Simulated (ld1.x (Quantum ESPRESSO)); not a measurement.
## Fr: TM pseudisation with PBE, scalar-relativistic reference atom.

The input file (ld1.x (Quantum ESPRESSO) 7.5):

```
&input
   title='Fr', zed=87., rel=1, dft='PBE', iswitch=3,
   config='[Rn] 6d-2 7s1 7p0',
   nld=3, rlderiv=4.55, eminld=-2.0, emaxld=5.0, deld=0.02
 /
 &inputp
   pseudotype=2, tm=.true., lloc=0,
   nlcc=.true.,
   file_pseudopw='Fr.UPF', file_wfcaegen='ae.wfc', file_wfcncgen='nc.wfc', file_beta='beta', file_chi='chi'
 /
3
7P  2  1   0.00   0.00  4.20  4.20  0.0
6D  3  2  -2.00   0.20  3.20  3.20  0.0
7S  1  0   1.00   0.00  1.75  1.75  0.0
 &test
   configts(1)='7s1 7p0'
 /
```

Command:

```bash
ld1.x < Fr.in > Fr.out
```

The program printed (shortened: banner, matrices, multipoles, cross overlaps and the repeated all-electron block are left out):

```
Program LD1 v.7.5
     --------------------------- All-electron run ----------------------------

     Fr
     scalar relativistic calculation

     atomic number is 87.00
     dft =PBE   lsd =0 sic =0 latt =0  beta=0.20 tr2=1.0E-14
     Exchange-correlation= PBE
                           (   1   4   3   4   0   0   0)
     mesh =1287 r(mesh) = 100.39294 a.u. xmin = -7.00 dx = 0.01250
     1 Ry =  13.60569312 eV, c = 137.03599908

     n l     nl                  e(Ry)          e(Ha)          e(eV)
     1 0     1S 1( 2.00)     -7454.2557     -3727.1278   -101420.3152
     2 0     2S 1( 2.00)     -1363.6448      -681.8224    -18553.3321
     2 1     2P 1( 6.00)     -1152.1225      -576.0612    -15675.4247
     3 0     3S 1( 2.00)      -336.3703      -168.1851     -4576.5508
     3 1     3P 1( 6.00)      -276.7859      -138.3930     -3765.8646
     4 0     4S 1( 2.00)       -81.3830       -40.6915     -1107.2723
     4 1     4P 1( 6.00)       -61.8903       -30.9452      -842.0611
     3 2     3D 1(10.00)      -220.7715      -110.3858     -3003.7498
     5 0     5S 1( 2.00)       -16.3009        -8.1504      -221.7846
     5 1     5P 1( 6.00)       -10.5502        -5.2751      -143.5433
     4 2     4D 1(10.00)       -40.8189       -20.4095      -555.3701
     6 0     6S 1( 2.00)        -2.0914        -1.0457       -28.4553
     5 2     5D 1(10.00)        -4.2350        -2.1175       -57.6198
     4 3     4F 1(14.00)       -17.9464        -8.9732      -244.1736
     6 1     6P 1( 6.00)        -0.8972        -0.4486       -12.2075
     7 0     7S 1( 1.00)        -0.1594        -0.0797        -2.1693
     7 1     7P 1( 0.00)        -0.0445        -0.0223        -0.6055

     final scf error:  1.7E-15 reached in  26 iterations

     Etot =  -48517.208602 Ry,  -24258.604301 Ha, -660110.251428 eV

     Ekin =   55907.774861 Ry,   27953.887430 Ha,  760664.027947 eV
     Encl = -121919.753412 Ry,  -60959.876706 Ha,-1658802.750553 eV
     Eh   =   18350.519882 Ry,    9175.259941 Ha,  249671.542162 eV
     Exc  =    -855.749933 Ry,    -427.874967 Ha,  -11643.070984 eV

     normalization and overlap integrals

     s(1S/1S) =  1.000000  <r> =   0.0148  <r2> =    0.0003  r(max) =   0.0090
     s(2S/2S) =  1.000000  <r> =   0.0622  <r2> =    0.0046  r(max) =   0.0528
     s(2P/2P) =  1.000000  <r> =   0.0572  <r2> =    0.0040  r(max) =   0.0443
     s(3S/3S) =  1.000000  <r> =   0.1604  <r2> =    0.0295  r(max) =   0.1491
     s(3P/3P) =  1.000000  <r> =   0.1635  <r2> =    0.0310  r(max) =   0.1491
     s(4S/4S) =  1.000000  <r> =   0.3501  <r2> =    0.1382  r(max) =   0.3317
     s(4P/4P) =  1.000000  <r> =   0.3751  <r2> =    0.1597  r(max) =   0.3531
     s(3D/3D) =  1.000000  <r> =   0.1484  <r2> =    0.0258  r(max) =   0.1220
     s(5S/5S) =  1.000000  <r> =   0.7497  <r2> =    0.6284  r(max) =   0.7023
     s(5P/5P) =  1.000000  <r> =   0.8475  <r2> =    0.8070  r(max) =   0.7859
     s(4D/4D) =  1.000000  <r> =   0.3914  <r2> =    0.1764  r(max) =   0.3576
     s(6S/6S) =  1.000000  <r> =   1.7622  <r2> =    3.4830  r(max) =   1.5826
     s(5D/5D) =  1.000000  <r> =   1.0341  <r2> =    1.2213  r(max) =   0.9018
     s(4F/4F) =  1.000000  <r> =   0.3972  <r2> =    0.1863  r(max) =   0.3156
     s(6P/6P) =  1.000000  <r> =   2.2592  <r2> =    5.7989  r(max) =   1.9330
     s(7S/7S) =  1.000000  <r> =   5.5138  <r2> =   34.7146  r(max) =   4.5795
     s(7P/7P) =  1.000000  <r> =   8.5605  <r2> =   84.0923  r(max) =   7.0048

     ------------------------ End of All-electron run ------------------------

     --------------------- Generating NC pseudopotential ---------------------

      Generating local pot.: lloc=0, matching radius rcloc =   1.7500

      Computing core charge for nlcc:

       r > 3.94 : true rho core
       r < 3.94 : rho core = a sin(br)/r    a=   0.26  b=   0.70

      Integrated core pseudo-charge :   1.79

      Wfc   7P  rcut= 4.196  Using Troullier-Martins method

      Wfc   6D  rcut= 3.187  Using Troullier-Martins method

     ------------------- End of pseudopotential generation -------------------

     Computing logarithmic derivative in   4.55107
     Computing logarithmic derivative in   4.55107
     Computing the partial wave expansion
       no projector for channel:   0
     R is outside the sphere for l=    1 j= 0.00
     R is outside the sphere for l=    2 j= 0.00

     ---------------------- Testing the pseudopotential ----------------------

     Fr
     scalar relativistic calculation

     atomic number is 87.00   valence charge is  1.00
     dft =PBE   lsd =0 sic =0 latt =0  beta=0.20 tr2=1.0E-14
     mesh =1287 r(mesh) = 100.39294 xmin = -7.00 dx = 0.01250

     n l     nl             e AE (Ry)        e PS (Ry)    De AE-PS (Ry)
     1 0     7S   1( 1.00)       -0.15944       -0.15944        0.00000
     2 1     7P   1( 0.00)       -0.04450       -0.04450       -0.00000

     eps = 9.1E-15  iter =  7

     Etot =  -48517.208602 Ry,  -24258.604301 Ha, -660110.251428 eV
     Etotps =    -0.910391 Ry,      -0.455195 Ha,     -12.386497 eV

     Ekin =       0.276058 Ry,       0.138029 Ha,       3.755957 eV
     Encl =      -0.510245 Ry,      -0.255122 Ha,      -6.942231 eV
     Ehrt =       0.163810 Ry,       0.081905 Ha,       2.228753 eV
     Ecxc =      -0.840014 Ry,      -0.420007 Ha,     -11.428977 eV
     (Ecc =      -0.613143 Ry,      -0.306571 Ha,      -8.342233 eV)

     ---------------------- End of pseudopotential test ----------------------
```

Note: ghost states, extra bound levels that the all-electron valence spectrum of the same l lacks: s at -28.7 eV, p at -3.9 eV. A true bound ghost makes a file unfit for plane-wave use. The 7s radius (1.75 bohr) lies inside the outermost node of the all-electron wave (2.12 bohr), which a nodeless pseudo-wave cannot match soundly.

Generation and configuration tests took about 0.98 s on one core of a shared server CPU.
